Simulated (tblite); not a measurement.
C₅H₁₁BSi.
Numbering: `[CH:1]#[C:2][CH2:3][SiH2:4][B:5]([CH3:6])[CH3:7]` (hydrogens: H8 on C1; H9, H10 on C3; H11, H12 on Si4; H13, H14, H15 on C6; H16, H17, H18 on C7)

Computed with GFN2-xTB (tblite), gas phase: L-BFGS steps from a force-field or distance-geometry start until the largest atomic force falls under 0.01 eV/Å.

Step 16: E = -521.6037 eV
```
atom  x, y, z in Å  |  force x, y, z in eV/Å
C1      2.7469    0.7315    1.2611   -0.008  -0.027  -0.022
C2      2.3413   -0.0974    0.4968    0.019   0.018   0.033
C3      1.8097   -1.0583   -0.4322    0.015   0.009   0.021
Si4     0.3212   -0.3124   -1.4055   -0.007  -0.010  -0.001
B5     -1.1015    0.1412   -0.1293   -0.050   0.005   0.014
C6     -1.5765    1.6378    0.0008   -0.006   0.008  -0.012
C7     -1.7617   -0.9713    0.7748    0.001   0.003   0.000
H8      3.1312    1.4384    1.9339   -0.004  -0.004  -0.002
H9      2.5995   -1.3739   -1.1139    0.014   0.018  -0.029
H10     1.4807   -1.9418    0.1180   -0.001  -0.014   0.018
H11     0.8853    0.7839   -2.2124    0.022   0.037  -0.017
H12    -0.0265   -1.3531   -2.3934   -0.002  -0.057  -0.027
H13    -1.9152    2.0129   -0.9664    0.013   0.007   0.008
H14    -0.7285    2.2696    0.2690    0.008   0.003  -0.003
H15    -2.3681    1.8332    0.7212   -0.012  -0.066   0.033
H16    -2.8392   -1.0208    0.6126   -0.007   0.041  -0.004
H17    -1.3684   -1.9738    0.6198    0.004  -0.023  -0.012
H18    -1.6393   -0.7393    1.8333    0.000   0.051   0.001
```

Step 17: E = -521.6043 eV
```
atom  x, y, z in Å  |  force x, y, z in eV/Å
C1      2.7476    0.7313    1.2611   -0.006  -0.018  -0.014
C2      2.3421   -0.0978    0.4973    0.012   0.014   0.024
C3      1.8101   -1.0571   -0.4319   -0.004  -0.002  -0.001
Si4     0.3209   -0.3135   -1.4070    0.001  -0.003   0.030
B5     -1.1016    0.1413   -0.1303   -0.057  -0.004   0.014
C6     -1.5770    1.6380    0.0013   -0.002  -0.012  -0.014
C7     -1.7631   -0.9705    0.7756    0.010   0.018  -0.013
H8      3.1307    1.4380    1.9340    0.005   0.008   0.011
H9      2.5981   -1.3723   -1.1152    0.030   0.018  -0.035
H10     1.4816   -1.9414    0.1162   -0.006  -0.024   0.031
H11     0.8877    0.7803   -2.2138    0.023   0.053  -0.025
H12    -0.0213   -1.3544   -2.3946   -0.013  -0.073  -0.038
H13    -1.9161    2.0146   -0.9656    0.008   0.005   0.022
H14    -0.7288    2.2695    0.2700   -0.003   0.003   0.003
H15    -2.3688    1.8273    0.7236   -0.001  -0.045   0.018
H16    -2.8410   -1.0181    0.6139    0.008   0.035  -0.004
H17    -1.3697   -1.9732    0.6200   -0.008  -0.011   0.001
H18    -1.6400   -0.7358    1.8338    0.003   0.038  -0.011
```

Question: Estimate the geometry and energy of step 18. (The exact step hangs on the optimiser's Hessian estimate; all steps are aligned on step 17, rigid shifts and turns removed.)

Answer: E = -521.6050 eV, largest force 0.079 eV/Å
```
atom  x, y, z in Å  |  force x, y, z in eV/Å
C1      2.7484    0.7311    1.2611    0.000  -0.001   0.004
C2      2.3430   -0.0981    0.4980    0.001  -0.001   0.005
C3      1.8106   -1.0559   -0.4315   -0.018  -0.018  -0.023
Si4     0.3204   -0.3148   -1.4081    0.008   0.004   0.034
B5     -1.1026    0.1414   -0.1314   -0.041  -0.014  -0.004
C6     -1.5776    1.6380    0.0016    0.000  -0.029  -0.004
C7     -1.7644   -0.9692    0.7762    0.014   0.026  -0.021
H8      3.1303    1.4377    1.9343    0.013   0.018   0.020
H9      2.5968   -1.3700   -1.1173    0.036   0.018  -0.028
H10     1.4824   -1.9415    0.1147   -0.004  -0.025   0.036
H11     0.8904    0.7775   -2.2153    0.015   0.053  -0.021
H12    -0.0161   -1.3572   -2.3964   -0.018  -0.070  -0.031
H13    -1.9169    2.0166   -0.9644    0.000   0.004   0.031
H14    -0.7292    2.2693    0.2711   -0.017   0.000   0.010
H15    -2.3694    1.8196    0.7264    0.010  -0.016   0.000
H16    -2.8429   -1.0145    0.6150    0.019   0.026  -0.003
H17    -1.3711   -1.9726    0.6202   -0.023   0.005   0.016
H18    -1.6408   -0.7312    1.8340    0.005   0.021  -0.022
```

The energy changes by -0.0007 eV. The first-order estimate −F·Δx gives -0.0009 eV and the mean of the old and new forces, exact on a quadratic surface, -0.0007 eV. The step makes an angle of 67° with the force vector and moves no atom by more than 0.008 Å.

What follows is the cost of the whole relaxation. The run took 0.64 s wall on one thread of an Arm Neoverse V2, shared host with 32 logical CPUs at a one-minute load of 20.
